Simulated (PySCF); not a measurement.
Finite-field polarisability of Ar⁺ (argon, charge +1)

[Ne] 3s2 3p5, 2P determinant. Calculation: PySCF 2.14, in ANO-RCC-VTZP; scalar relativity by spin-free X2C-1e. Frozen: [Ne]. Energy changes in a uniform field (μhartree):

```csv
axis,F (au),HF,MP2,CCSD,CCSD(T)
x,0.0058,-99.181,-98.488,-98.183,-98.138
x,0.0116,-396.730,-393.960,-392.738,-392.559
y,0.0058,-99.361,-99.159,-99.051,-99.051
y,0.0116,-397.455,-396.648,-396.216,-396.216
```

By symmetry the remaining axis equals y.

Task: Derive α along x at CCSD(T) from the two fields.

Result: With ΔE = −αF²/2 − γF⁴/24, α = −(16 ΔE(F) − ΔE(2F))/(6F²) = 5.835 bohr³.

Task: And the mean polarisability at each level?

Result: The components xx, yy, zz at CCSD(T) are 5.835, 5.889, 5.889, the third axis being equal by symmetry to one of the two computed. Means: HF 5.904, MP2 5.882, CCSD 5.872, CCSD(T) 5.871 bohr³.

The basis has no added diffuse functions, which lowers α.
